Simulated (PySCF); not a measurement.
Here is a job for PySCF.
```python
from pyscf import gto, scf, dft

mol = gto.Mole()
mol.atom = '''
    C     1.17235399   -0.51759579    0.06293167
    Si   -0.45520809    0.16575315   -0.02265336
    H     2.03284901    0.15627040    0.05580559
    H    -1.16628321    1.45656207   -0.11024969
    H    -1.52777651   -0.82780188   -0.00599886
'''
mol.basis = '6-31g*'
mol.spin = 1
mol.verbose = 3
mol.build()

mf = dft.UKS(mol)
mf.xc = 'blyp'
mf.kernel()
mf.analyze()
```

Q: What does this run give for the number of basis functions, <S^2>, nuclear repulsion energy, total energy, dipole moment?

A: 
The number of basis functions is 38. The <S^2> comes out as 0.775, the nuclear repulsion energy is 43.8470 Eh and the total energy is -329.1902 Eh. The dipole moment is 1.25 D.

These values belong to the state on which the SCF converged, which isn't shown to be the lowest.
